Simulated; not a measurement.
Ideal-gas functions of CH$_{4}$BrFOSi, SMILES `OC(Br)[SiH2]F` at 600 K and 1 bar, from a frequency run at PBE0-D4/def2-TZVP.

Molar mass 159.03 g/mol, point group C1 (symmetry number 1), electronic degeneracy 1, moments of inertia 146.443, 323.041, 443.246 u Å². Harmonic wavenumbers (cm⁻¹, unscaled): 70, 107, 222, 268, 330, 408, 491, 669, 724, 749, 865, 913, 957, 1096, 1158, 1244, 1402, 2247, 2281, 3080, 3818.

Use S(trans) = R[1.5 ln M + 2.5 ln T − 1.1517]; rotational temperatures θ = 24.2544 K / I; S(rot) = R[ln(√π/σ · √(T³/θAθBθC)) + 1.5]; for each mode x = 1.438777 ν̃/T, S = R[x/(eˣ − 1) − ln(1 − e⁻ˣ)] and H = RT x/(eˣ − 1); 1 cm⁻¹ = 0.0119627 kJ/mol; R = 8.31446 J/(mol·K).

By hand: the entropy, in J/(mol·K).

Translation 186.6. Rotation: θ = 0.1656, 0.0751, 0.0547 K, giving 127.3. Vibration, mode by mode: 23.16, 19.65, 13.65, 12.13, 10.47, 8.82, 7.42, 5.22, 4.70, 4.48, 3.59, 3.28, 3.02, 2.32, 2.07, 1.75, 1.30, 0.24, 0.23, 0.04, 0.01, in all 127.6. Electronic 0.0. Sum 441.5 J/(mol·K).

By hand: H − E and G − E in kJ/mol, counted from the electronic energy.

Zero-point energy ½ × 23099 × 0.0119627 = 138.2; thermal vibration 38.5; translation, rotation and pV give 4 RT = 20.0. H − E = 196.7 kJ/mol, and G − E = 196.7 − 600 × 441.5/1000 = -68.2 kJ/mol.

Vibration gives 29 % of the entropy, 42.8 J/(mol·K) of it from the modes under 150 cm⁻¹: soft modes count most, and the harmonic formula is weakest for them. The sum counts one conformer and one mirror image; others add a mixing term.

Wall-clock times of runs on this molecule (9 atoms): PBE0-D4/def2-TZVP relaxation, 36 s; PBE0-D4/def2-TZVP vibrational analysis, 2.9 min. They ran on 4 threads of Arm Neoverse V1. The hosts were shared, so the times are rough. The program was a development build.
